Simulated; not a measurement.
One start relaxed at several levels (unnamed code in def2-TZVP with def2 ECPs; the program runs unrestricted): TeCl3, multiplicity 2.

```xyz
4

Te     0.4061     0.1276     0.5451
Cl     2.1961    -0.0017    -1.0572
Cl    -1.5921    -0.8609     1.6840
Cl    -1.0101     0.7350    -1.1719
```
Charge 0, spin multiplicity 2.

Bonds are judged by distance (1.2 times the sum of covalent radii, 1.32 for bridging hydrogen, 1.5 where pieces are held stiffly; atoms across a flat four-ring of two O, N, S or halogen bridges, and doubly bridged s-block atoms, are not joined).

The multiplicity alone is fixed; the levels may sit in different spatial states.

| level | first stationary point | lowering from it (kcal/mol) | final structure | point group | Cl–Te bonds (Å) | lowest mode (cm⁻¹) | rough cost (core-s, shared machine) |
|---|---|---|---|---|---|---|---|
| PBE | minimum | 0.0 | same bonds, T-shaped and slightly pyramidal | Cs | 2.335 to 2.463 | 53 | 200 |
| r2SCAN | minimum | 0.0 | same bonds, T-shaped and slightly pyramidal | Cs | 2.313 to 2.444 | 64 | 300 |
| B3LYP (VWN5) | minimum | 0.0 | same bonds, T-shaped and slightly pyramidal | Cs | 2.330 to 2.464 | 64 | 300 |
| PBE0 | minimum | 0.0 | same bonds, T-shaped and slightly pyramidal | Cs | 2.299 to 2.428 | 70 | 400 |

No other multiplicity that converged ends lower. At the end point <S²> = 0.75. Spin–orbit coupling is left out, which matters for heavy atoms.
